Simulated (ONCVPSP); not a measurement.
# Hardness and transferability of assorted potentials

Generated with ld1.x 7.5 (TM, RRKJ, ultrasoft, PAW), atompaw 4.2 or ONCVPSP 4.0.1. The cutoff is in Ry: for ld1.x and atompaw files where the sum of valence levels is converged to 10 mRy in a Bessel basis, for ONCV files where the hardest occupied wave has 1 mHa per electron of residual kinetic energy. The error is the largest all-electron minus pseudo excitation energy over each file’s own four to seven test configurations (ionisations up to +4, promotions, holes and added fractions of an electron), all of which were solved. The labels leave out finer settings (local radius, basis sizes, second energies), which also bear on the numbers. Spin-polarised tests are not counted. The rows are a selection from randomly drawn settings: files with unsolved tests, undetermined cutoffs or missed reference levels are left out.

A true bound ghost makes a file unfit for plane-wave use even where its test errors are small: the radial tests pick states by their node count and pass the ghost by.

```tsv
element	potential	cutoff (Ry)	largest error (meV)	bound ghosts
Cr	ONCV, LDA (Perdew-Wang 92), scalar-relativistic, rc 2.80/2.70/2.00 (spd), local smoothed, core correction yes, reference 3d5 4s0.5 4p0.5, qcut 2.9/2.4/8.1, projectors 2/2/2	50	-21	none
Mn	ONCV, LDA (Perdew-Wang 92), scalar-relativistic, rc 1.15/0.95/0.95 (spd), local d, core correction no, reference 3s2 3p6 3d5.5 4s1.5, qcut 12.2/8.6/20.1, projectors 2/1/0	238	+1.3	none
Ni	ONCV, PBE, scalar-relativistic, rc 1.40/0.95/1.50 (spd), local smoothed, core correction yes, reference 3s2 3p6 3d8 4s2, qcut 7.4/12.2/11.2, projectors 2/2/3	95	+43	none
W	ONCV, PBE, scalar-relativistic, rc 1.80/1.50/2.25 (spd), local smoothed, core correction no, reference 5s2 5p6 5d4 6s2, qcut 6.8/8.5/6, projectors 2/1/2	51	-444	none
Pt	ONCV, LDA (Perdew-Zunger), fully relativistic, rc 1.50/1.30/1.60 (spd), local smoothed, core correction yes, reference 5s2 5p6 5d10, qcut 9.8/7.3/5.1, projectors 2/2/2	139	+1.9	none
Bk	ONCV, PBE, fully relativistic, rc 1.40/2.20/2.15/1.00 (spdf), local smoothed, core correction yes, reference 5f9 6s2 6p6, qcut 3.9/6.7/4.8/11.1, projectors 2/2/3/2	196	-23	s, p3/2, d5/2, p1/2, d3/2
```

(1) Fill in the row for Pd: ONCV, PBE, fully relativistic, rc 1.55/1.45/2.00 (spd), local smoothed, core correction yes, reference 4s2 4p6 4d9, qcut 8.4/11.3/9, projectors 1/3/2.

Answers

(1) cutoff 71 Ry, largest error +24 meV, bound ghosts: none.

Time and hardware: 7 timed runs behind this took 4 to 34 s of wall time each (median 9.9 s), on one thread (processor not recorded).
